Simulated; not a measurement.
A set of 12 reactions (ligand exchange), with CCSD(T)/CBS values in kJ/mol:

| reaction | ΔE |
| --- | --- |
| `BC[SiH2]CC` + `CCNC` → `BN(C)CC` + `CC[SiH2]C` | -135.0 |
| `CO[SiH](Cl)Cl` + `C=C[SiH2]S` → `C=C[SiH2]S[SiH](Cl)Cl` + CH₃OH | 44.4 |
| `BCB[SiH2]F` + H₂S → `BCBS` + `F[SiH3]` | -117.3 |
| `FBN[CH2][SnH3]` + `OCF` → `FBOCF` + `N[CH2][SnH3]` | 4.8 |
| `B[SiH2]F` + `O[SiH2]F` → `B[SiH2]O[SiH2]F` + H–F | 22.6 |
| `[CH3][Al]([Cl])[BH]O` + `[SiH3]S` → `OBS[SiH3]` + `[CH3][AlH][Cl]` | -105.0 |
| `CO[SiH](Cl)Cl` + H₂S → `S[SiH](Cl)Cl` + CH₃OH | 57.5 |
| `CB[SiH2]SC` + HCl → `CB[SiH2]Cl` + CH₃SH | -32.7 |
| `BC[SiH3]` + `BS` → `BSB` + `C[SiH3]` | -49.3 |
| `[OH][GeH]([OH])[F]` + NH₃ → `[NH2][GeH]([OH])[F]` + H₂O | 20.5 |
| `[OH][AlH][SiH2]P` + H₂Se → `[OH][AlH][SiH2][SeH]` + PH₃ | -41.9 |
| `[NH2][Al]([F])[PH2]` + `N[SiH3]` → `[NH2][Al]([F])[NH][SiH3]` + PH₃ | -53.0 |

Isolated molecules relaxed with PBE0-D4/def2-TZVP; ΔE leaves out vibrations. CCSD(T)/CBS adds triple-zeta CCSD(T) − MP2 to the extrapolated MP2 energy (def2 sets, frozen cores). This one scheme is used for every species. DFT in def2-TZVPP. def2 core potentials past Kr. For Ge, Se, Sn outer-core shells are correlated without core-valence functions, which leaves a few kJ/mol of doubt a bond. Scalar relativity is left out up to krypton. Each species was taken in one conformer, which may not be the lowest.

(1) Give the mean, mean absolute and largest difference (level minus CCSD(T)/CBS, kJ/mol) for: PBE-D4, PBE0-D4, PBE, r2SCAN, PBE0, HF/def2-TZVPP, MP2/def2-TZVPP, SCS-MP2/def2-TZVPP, CCSD(T)/def2-TZVPP, HF/def2-QZVPP, MP2/def2-QZVPP, SCS-MP2/def2-QZVPP, HF/CBS(def2), CCSD/CBS(def2). (Estimate.)

The largest T1 diagnostic in the set is 0.015, for `BS` (customary mark 0.02).

CCSD(T)/CBS is a level of theory with its own doubt, and the functionals carry their triple-zeta basis error, so these figures describe this set and don't rank the functionals.

Answers

(1) Computed: 
```tsv
level	mean	mean absolute	largest
PBE-D4	2.1	6.5	14.5
PBE0-D4	1.1	4.6	10.4
PBE	3.5	6.2	16.8
r2SCAN	1.6	3.9	9.0
PBE0	2.3	4.5	12.5
HF/def2-TZVPP	2.3	10.5	30.4
MP2/def2-TZVPP	-2.3	3.1	-11.2
SCS-MP2/def2-TZVPP	-0.8	3.8	-7.8
CCSD(T)/def2-TZVPP	0.8	2.1	4.8
HF/def2-QZVPP	2.5	10.9	32.1
MP2/def2-QZVPP	-2.7	3.0	-10.0
SCS-MP2/def2-QZVPP	-1.2	3.1	-6.7
HF/CBS(def2)	2.6	11.0	32.3
CCSD/CBS(def2)	0.7	2.0	5.1
```

Wall-clock times of runs on species here (2 to 16 atoms): PBE-D4/def2-TZVPP single point (44 runs), 0.2 to 12 s each on 2 to 4 threads, plus one NVIDIA H100 GPU for one of the runs; CCSD(T)/def2-QZVPP single point (12 runs), 0.75 to 87 s each on 2 to 4 threads; MP2/def2-QZVPP single point (31 runs), 3.9 to 73 s each on 2 to 4 threads, plus one NVIDIA H100 GPU for one of the runs; PBE0-D4/def2-TZVP vibrational analysis (39 runs), 0.8 s to 17 min each on 2 to 4 threads. They ran on various AMD EPYC, Arm Neoverse and Intel Xeon processors (where recorded). Some hosts and some GPUs were shared with other jobs. The program was a development build.
